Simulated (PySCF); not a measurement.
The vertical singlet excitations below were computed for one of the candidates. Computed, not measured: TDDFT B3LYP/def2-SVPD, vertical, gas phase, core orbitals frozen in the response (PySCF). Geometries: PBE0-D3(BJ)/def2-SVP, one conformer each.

| state | E (eV) | f | main configurations (H = HOMO, L = LUMO) |
| --- | --- | --- | --- |
| S1 | 5.24 | 0.0003 | H-1→L (52%), H→L+1 (46%) |
| S2 | 5.40 | 0.072 | H→L (64%), H-2→L (15%), H→L+2 (9%) |
| S3 | 5.93 | 0.013 | H-2→L (43%), H→L (19%), H-1→L+1 (15%) |
| S4 | 6.15 | 0.057 | H-1→L+2 (32%), H-1→L (30%), H→L+1 (22%) |
| S5 | 6.24 | 0.012 | H→L+2 (56%), H-1→L+1 (18%), H-2→L (17%) |
| S6 | 6.51 | 0.034 | H→L+3 (79%), H→L+2 (9%) |
| S7 | 6.65 | 0.073 | H-2→L+1 (45%), H-1→L+2 (30%), H→L+1 (8%) |
| S8 | 6.76 | 0.315 | H-1→L+1 (29%), H-2→L+2 (23%) |
| S9 | 6.76 | 0.030 | H-1→L+3 (60%), H-2→L+1 (19%) |
| S10 | 6.94 | 0.012 | H→L+4 (92%) |

Triplets computed (Tamm–Dancoff): 4.06, 4.64, 4.66, 4.98 eV.

Question: Which candidate is it? All have the formula C8H8O2.
A. `Cc1ccccc1C(=O)O`
B. `O=C(O)CC1=CC=CC=C1`
C. `COC1=CC=C(C=O)C=C1`
D. `O=C(O)C1=CC=CCC=C1`

Answer: B. Its S1, at 5.24 eV, is the highest among the candidates; the nearest of the others has S1 at 4.72 eV. S1 is HOMO-1→LUMO (52%), HOMO→LUMO+1 (46%). Löwdin shares by element: HOMO carbon 61% or more (atoms not listed hold the other 39%); LUMO carbon 42% or more, oxygen 10% or more (atoms not listed hold the other 48%). At the same level the other candidates give, for their lowest levels:
- `O=C(O)C1=CC=CCC=C1`: 4.05 eV (f 0.098); 4.56 eV (f 0.067); 4.72 eV (f 0.007); 5.83 eV (f 0.273); 5.99 eV (f 0.034); HOMO -6.62, LUMO -2.10 eV
- `Cc1ccccc1C(=O)O`: 4.72 eV (f 0.041); 4.80 eV (f 0.000); 5.39 eV (f 0.178); 6.35 eV (f 0.002); 6.37 eV (f 0.284); T1 3.76 eV; HOMO -7.13, LUMO -1.71 eV
- `COc1ccc(C=O)cc1`: 3.79 eV (f 0.000); 4.65 eV (f 0.345); 4.79 eV (f 0.006); 5.41 eV (f 0.000); 5.70 eV (f 0.198); T1 3.30 eV; HOMO -6.75, LUMO -1.85 eV

The values belong to the conformer `[O:1]=[C:2]([OH:3])[CH2:4][c:5]1[cH:6][cH:7][cH:8][cH:9][cH:10]1`: O1–C2–C4–C5 -89°, C2–C4–C5–C6 80°, H–O3–C2–O1 2°.

Run times: 4 timed runs behind this (TDDFT B3LYP/def2-SVPD; inputs of 18 atoms) needed 88 s to 14 min of wall time each, on one thread (processor not recorded).
